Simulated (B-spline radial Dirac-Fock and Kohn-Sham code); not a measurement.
**How the binding energies of Bh⁹⁴⁺ add up**

System: Bh⁹⁴⁺, configuration 1s2 2s2 2p6 3s2 3p1 (predicted ground configuration); nuclear rms radius 5.9733 fm (A = 270).

Calculated with a radial atomic solver, using Dirac-Fock energy differences between relaxed states, corrected for Breit and QED terms. The model has no electron correlation. Energies are counted from the vacuum level.

All terms are in eV, carry their sign (relaxation lowers the binding energy) and add up to the binding energy; ⟨r⟩ is the mean radius of the orbital in the initial state.

```
subshell  −ε (Koopmans)  relaxation    Breit  self-energy  vacuum polarisation  binding energy  ⟨r⟩ (bohr)
      1s       180694.2      -40.05  -800.18      -657.84               210.82        179406.9       0.011
      2s        43960.3       -6.25  -104.45      -124.32                39.58         43764.8       0.043
   2p1/2        43050.7      -10.33  -177.59       -24.05                 8.50         42847.2       0.034
   2p3/2        34450.5       -5.37   -74.65       -12.81                -0.82         34356.9       0.046
      3s        17603.0       -0.53   -27.09       -33.08                10.78         17553.1       0.109
      3p        15734.7       -0.48   -26.48        -5.82                 0.76         15702.6       0.118
```

For the deepest level, K (1s), the Breit terms make up -0.446 % of the binding energy, QED -0.249 % and orbital relaxation -0.022 %.

Spin-orbit splittings: 2p 8490.3 eV.

Going to the tabulated ground configuration of the next ion removes an electron from M2,3 (3p), computed at 15702.6 eV. NIST lists 17300 ± 400 eV as the ionisation energy of this species (theoretical), +1597.37 eV from the computed value. Where a p, d or f shell is open in either ion the computed value averages over both j values and all terms, while the table refers to the lowest levels; that difference holds spin-orbit splitting (largest in heavy or highly charged ions), term energies where several electrons share open shells, and correlation, and it can reach 10 % or more.
